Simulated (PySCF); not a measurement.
F2Ga2H4, neutral, multiplicity 1. Atoms are numbered in the order given.

```xyz
8

Ga     0.0000     0.0000     1.5097
Ga     0.0000     0.0000    -1.5097
F      0.0000     1.2413     0.0000
H      1.4386     0.0000     2.1033
H     -1.4386     0.0000     2.1033
F      0.0000    -1.2413     0.0000
H      1.4386     0.0000    -2.1033
H     -1.4386     0.0000    -2.1033
```

Geometry: B3LYP-D3(BJ)/def2-SVP. The isomer is the one that the SMILES or the coordinates give; other isomers of the formula were not compared.

Calculation: M06-2X/def2-TZVP in PySCF.

Symmetry labels are those of the subgroup D2h that the program uses (full group D2h).

Computed valence orbital energies around the gap with their symmetry:
```
orbital  symmetry  energy (eV)
-------  --------  -----------
HOMO−7        B3g       -15.05
HOMO−6        B3u       -14.79
HOMO−5        B1g       -14.10
HOMO−4        B2u       -13.72
HOMO−3         Ag       -12.57
HOMO−2        B1u       -11.72
HOMO−1        B2g       -10.20
HOMO          B3u       -10.00
LUMO          B2u        -0.22
LUMO+1        B3g         0.87
LUMO+2         Ag         0.97
LUMO+3        B1u         1.62
```
